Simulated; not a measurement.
The numbers below are computed, except where a source is named.
Lr, 103 electrons, occupied as [Hg] 5f14 6p4 7s2 7p3 (not the ground configuration). Code: a radial shooting solver on a logarithmic mesh with Libxc functionals. Model: scalar-relativistic Kohn-Sham, r2SCAN, spin-unpolarised, spherical densities, finite nucleus; meta-GGA in the generalised Kohn-Sham scheme; Fermi nuclear charge, rms radius 5.95 fm (estimated from 0.836 A^(1/3) + 0.57 fm).

Radial electron density D(r) = 4 pi r^2 rho(r):

```
   r/bohr * D(r) (the largest magnitude, 208, reaches the edge; | marks zero)
 0.002095 |                      *
 0.002478 |                         *
 0.002908 |                             *
 0.003413 |                                *
 0.004005 |                                   *
 0.004738 |                                      *
  0.00556 |                                       *
 0.006524 |                                        *
 0.007656 |                                        *
 0.009057 |                                      *
  0.01063 |                                    *
  0.01247 |                                   *
  0.01464 |                                  *
  0.01731 |                                    *
  0.02032 |                                       *
  0.02384 |                                             *
  0.02798 |                                                  *
   0.0331 |                                                      *
  0.03884 |                                                      *
  0.04558 |                                                  *
  0.05349 |                                             *
  0.06328 |                                           *
  0.07426 |                                             *
  0.08714 |                                                   *
   0.1023 |                                                      *
    0.121 |                                                 *
    0.142 |                                         *
   0.1666 |                                   *
   0.1955 |                                    *
   0.2313 |                                        *
   0.2714 |                                      *
   0.3185 |                              *
   0.3737 |                    *
   0.4421 |              *
   0.5188 |              *
   0.6088 |              *
   0.7145 |            *
   0.8452 |         *
   0.9918 |      *
    1.164 |    *
    1.366 |  *
    1.616 | *
    1.896 |*
    2.225 |*
    2.611 |*
    3.089 *
    3.625 *
    4.254 *
    4.992 *
    5.905 *
    6.929 *
    8.132 *
    9.543 *
    11.29 *
    13.25 *
```

D(r) has 5 maxima, at r = 0.00668, 0.0356, 0.102, 0.245, 0.567 bohr, and minima at 0.0143, 0.0633, 0.176, 0.487 bohr, inside which lie 1.80, 10.69, 30.31, 63.17 electrons.

Cost: the calculation behind this took 0.3 s (wall time) on one thread (processor not recorded).
